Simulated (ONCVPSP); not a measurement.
Scattering properties, ONCV potential for Cr

* Element: chromium
* Generator: ONCVPSP 4.0.1
* Type: optimised norm-conserving Vanderbilt (ONCV)
* Functional: LDA (Perdew-Wang 92)
* Relativity: scalar-relativistic
* Frozen core: [Ne]
* Valence charge: 14
* Reference configuration: 3s2 3p6 3d5 4p1
* Partial waves: 3s: rc 1.35 bohr, ncon 3, nbas 7, qcut 8.8 1/bohr, 3 projectors, debl 3.6 Ha; 3p+4p: rc 1.85 bohr, ncon 4, nbas 8, qcut 7.8 1/bohr, 3 projectors, debl 3.5 Ha; 3d: rc 1.35 bohr, ncon 4, nbas 8, qcut 10.4 1/bohr, local
* Local potential: the d channel
* Core correction: Teter function fitted to the true core (icmod 2), fcfact 0.75

The phase is arctan(r·R′/R) of the radial function R(r), unwrapped; energies in Ha, scanned from -4 to 5 Ha. A pole is an energy at which the radial function vanishes at the test radius. The pseudo phase is shifted by a multiple of π to meet the all-electron one at the reference energy, and phase errors are pseudo minus all-electron; the curves can meet again beyond the range given. Levels narrower than the energy grid can be missing from the lists of poles.

Question: For each channel, where are the poles, and over which energies does the pseudopotential scatter like the atom?

Answer:

| channel | radius (bohr) | reference energy (Ha) | poles, all-electron | poles, pseudo | unbroken range about the reference energy with phases within 0.05 rad | phase error 1 Ha above the reference energy (rad) |
| --- | --- | --- | --- | --- | --- | --- |
| s | 1.37 | -2.75 | -1.88 | -1.88 | the whole range | -0.000 |
| p | 1.88 | -0.07 | -1.54, 4.19 | -1.54, 4.19 | the whole range | +0.001 |
| d | 1.37 | -0.16 | 1.03 | 1.15 | below 1.7 | +0.018 |

Note: ghosts flagged at negative energy: p at -303.1 eV; GHOST(+) flagged for s at 486.8 eV. A true bound ghost makes a file unfit for plane-wave use.

Phases in the d channel:

```tsv
E (Ha)	all-electron	pseudo
-3.98	1.210	1.220
-3.50	1.172	1.184
-3.02	1.121	1.136
-2.54	1.049	1.067
-2.06	0.934	0.958
-1.58	0.729	0.761
-1.10	0.305	0.342
-0.62	-0.449	-0.435
-0.14	-1.052	-1.052
0.34	-1.350	-1.343
0.82	-1.516	-1.498
1.30	-1.632	-1.599
1.78	-1.731	-1.678
2.26	-1.835	-1.748
2.74	-1.965	-1.821
3.22	-2.162	-1.904
3.70	-2.511	-2.013
4.18	-3.111	-2.169
4.66	-3.725	-2.417
```

Run time: the ONCVPSP run behind this needed 6.2 s on one thread (processor not recorded).
